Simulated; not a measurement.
Q: All-electron calculation, scalar-relativistic Kohn-Sham, PBE, spin-polarised, spherical densities, finite nucleus; open shells are filled with parallel spins first (spin-orbit coupling, left out, can overturn this in heavy ions); Fermi nuclear charge, rms radius of each element as measured or else 0.836 A^(1/3) + 0.57 fm. Program: a radial shooting solver on a logarithmic mesh with Libxc functionals. Response by self-consistent Sternheimer equations with the Hartree and adiabatic LDA kernel, the relativistic mass of each level held fixed and spin-orbit coupling left out. For heavy and open-shell atoms this level of theory can miss by tens of per cent. Estimate the static dipole polarisabilities of Fr ([Rn] 7s1) and Ba ([Xe] 6s2) and the C6 coefficients of the three pairs.

A: alpha = 327.1 and 252.7 bohr^3; C6 = 5434 (Fr-Fr), 5045 (Fr-Ba), 4815 (Ba-Ba) hartree bohr^6.

Timing: of two timed runs behind this, the shorter took 2.1 s of wall time and the longer 4.5 s, on one thread (processor not recorded).
